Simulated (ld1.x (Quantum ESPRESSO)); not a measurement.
**Building the ultrasoft potential for Rh (Z = 45) (BP86, scalar-relativistic).**

* Element: Rh
* Generator: ld1.x (Quantum ESPRESSO) 7.5
* Type: ultrasoft
* Functional: BP86
* Relativity: scalar-relativistic
* Frozen core: [Kr]
* Valence charge: 9
* Reference configuration: 4d8 5s1 5p0
* Partial waves: 5s (bound): rcut 2.00, rcutus 2.30 bohr; 5s channel at 0.95 Ry: rcut 2.00, rcutus 2.30 bohr; 5p (bound, empty): rcut 2.05, rcutus 2.75 bohr; 5p channel at 0.25 Ry: rcut 2.05, rcutus 2.75 bohr; 4d (bound): rcut 1.50, rcutus 1.90 bohr; 4d channel at 0.05 Ry: rcut 1.50, rcutus 1.90 bohr
* Local potential: all-electron potential smoothed inside 1.80 bohr (lloc = -1)
* Core correction: Bessel-smoothed model core inside 1.80 bohr
* Augmentation charge: PSQ, inside the norm-conserving radii

All-electron outer shells of the reference configuration (BP86, scalar-relativistic, ld1.x):

| shell | level (eV) | outermost node (bohr) | outermost maximum (bohr) |
| --- | --- | --- | --- |
| 4s | -82.66 | 0.47 | 0.88 |
| 4p | -50.56 | 0.47 | 0.94 |
| 4d | -6.08 | 0.46 | 1.14 |
| 5s | -4.49 | 1.19 | 2.63 |
| 5p | -0.92 | 1.35 | 3.78 |

**Question.** Does this generation succeed?

**Answer.** No. ld1.x (Quantum ESPRESSO) 7.5 stopped with "chargeps: negative rho": the spherical valence density built from the smooth waves and the augmentation charge turned negative at some radius.

The calculation behind this lasted 0.26 s of wall time on one thread (processor not recorded).
